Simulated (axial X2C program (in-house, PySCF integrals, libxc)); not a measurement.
**How the levels of DsCl⁺ (d8 s0 orbitals) move with the bond length**

Computed with an in-house all-electron X2C program for linear molecules (integrals from PySCF): two-component X2C with atomic mean-field Coulomb and Gaunt terms, basis Ds dyall-v3z, Cl dyall-v3z (cores contracted in-house). Orbitals come from Hartree–Fock averaged over the configuration Ds d8 s0; CI then distributes these electrons over the d, s shells of Ds.

At R = 2.179 Å:

```json
{"Ω": "4", "energy (cm⁻¹)": "0", "g∥": "9.84", "configuration": "100% d8"}
{"Ω": "0", "energy (cm⁻¹)": "2478", "g∥": "0.00", "configuration": "100% d8"}
{"Ω": "1", "energy (cm⁻¹)": "3628", "g∥": "2.39", "configuration": "100% d8"}
{"Ω": "3", "energy (cm⁻¹)": "7198", "g∥": "7.19", "configuration": "100% d8"}
{"Ω": "2", "energy (cm⁻¹)": "7343", "g∥": "5.03", "configuration": "100% d8"}
{"Ω": "1", "energy (cm⁻¹)": "7347", "g∥": "2.37", "configuration": "100% d8"}
{"Ω": "0", "energy (cm⁻¹)": "8524", "g∥": "0.00", "configuration": "100% d8"}
{"Ω": "2", "energy (cm⁻¹)": "15711", "g∥": "4.76", "configuration": "100% d8"}
{"Ω": "3", "energy (cm⁻¹)": "16556", "g∥": "6.81", "configuration": "100% d8"}
{"Ω": "0", "energy (cm⁻¹)": "19340", "g∥": "0.00", "configuration": "100% d8"}
{"Ω": "1", "energy (cm⁻¹)": "20174", "g∥": "2.53", "configuration": "100% d8"}
{"Ω": "2", "energy (cm⁻¹)": "21018", "g∥": "4.69", "configuration": "100% d8"}
{"Ω": "2", "energy (cm⁻¹)": "22792", "g∥": "3.89", "configuration": "100% d8"}
{"Ω": "0", "energy (cm⁻¹)": "23804", "g∥": "0.00", "configuration": "100% d8"}
```

g∥ is the magnitude of 2⟨Lz + ge Sz⟩ for the +Ω component. The lowest 14 levels at most are listed.

At R = 2.026 Å:

```csv
Ω,energy (cm⁻¹),g∥,configuration
4,0,9.87,100% d8
0,2491,0.00,100% d8
1,3732,2.29,100% d8
1,7135,2.69,100% d8
2,8111,5.19,100% d8
3,8558,6.83,100% d8
0,10309,0.00,100% d8
2,14774,4.63,100% d8
3,17370,7.15,100% d8
0,18935,0.00,100% d8
1,20673,2.33,100% d8
2,21933,4.37,100% d8
2,22571,4.32,100% d8
0,22775,0.00,100% d8
```

The lowest level lies 2810 cm⁻¹ above the lowest at the first distance.

**Question.** How does the gap from the lowest to the fifth level change between the two distances?

**Answer.** From 7343 to 8111 cm⁻¹, a factor of 1.10.

Dynamic correlation is missing, so gaps between terms are too wide and other configurations may lie lower; the lowest level listed is that of this model, not necessarily the ground state. For d shells the ligand-field splittings (σ, π, δ) and their order can be off by a thousand cm⁻¹ or more. At most 4 roots were kept for each Ω > 0 (twice that for Ω = 0) within 3.2 eV of the lowest, so higher up levels can be missing between those listed; levels with Ω > 0 are doubly degenerate and listed once, Ω = 0 levels singly. Some active spinors are only partly of the character that their shell is named for, so the shell names and counts are nominal. States that fill the shells left empty in the average are placed too high.

Of two timed runs behind this (inputs of 2 atoms), the shorter took 1.7 s of wall time and the longer 1.8 s, on one thread of Arm Neoverse V2. The hosts were shared with other jobs.
